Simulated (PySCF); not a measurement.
CH5NOSn

The system: CH5NOSn, a stannylene (divalent Sn1, bonded to 1 N + 1 O); neutral, singlet. The structure, one conformer, was relaxed in the gas phase by PBE0-D3(BJ)/def2-SVP. Frequencies by PBE0-D3(BJ)/def2-SVP show no clear imaginary mode.

SMILES: C[O][Sn][NH2]

```xyz
9

Sn   -1.196   -1.572   -0.561
N     0.815   -1.581   -0.245
O    -1.433    0.378   -0.144
C    -0.443    1.276    0.227
H     1.394   -2.409   -0.339
H     1.375   -0.781    0.036
H     0.077    0.990    1.165
H     0.342    1.404   -0.547
H    -0.887    2.273    0.399
```
(Å; atoms numbered from 1)

Shieldings: GIAO PBE0/pcSseg-1, def2-SVP on Sn; none for Sn. Shifts are against computed references at the same level: C TMS (σ 184.4 ppm), H TMS (σ 31.27 ppm).

(1) Give the isotropic shieldings and shifts of the distinct atoms.

Answers

(1) 
```json
{"atoms": "N2", "bonded to": "1 Sn + 2 H", "σ (ppm)": "132.0", "δ (ppm)": "-"}
{"atoms": "O3", "bonded to": "1 C + 1 Sn", "σ (ppm)": "171.6", "δ (ppm)": "-"}
{"atoms": "C4", "bonded to": "1 O + 3 H", "σ (ppm)": "129.8", "δ (ppm)": "54.6"}
{"atoms": "H5", "bonded to": "1 N", "σ (ppm)": "26.99", "δ (ppm)": "4.27"}
{"atoms": "H6", "bonded to": "1 N", "σ (ppm)": "26.73", "δ (ppm)": "4.54"}
{"atoms": "H7 H8 H9", "bonded to": "1 C", "σ (ppm)": "27.23", "δ (ppm)": "4.03"}
```

Values are those of this one static structure, with the three H of a rotating XH3 group averaged; atoms that internal rotation interchanges would show their mean in an NMR spectrum.

Shieldings and excitations lack spin-orbit coupling, which matters at and next to atoms heavier than Zn. Atoms past Kr carry effective core potentials.

Timing: of two timed runs behind this (inputs of 9 atoms), the shorter took 29 s of wall time and the longer 12 min, on one thread of Intel Xeon at 2.5 GHz. For example: PBE0/pcSseg-1 Sn:def2-SVP NMR shielding, 29 s. The hosts were shared, so the times are rough.
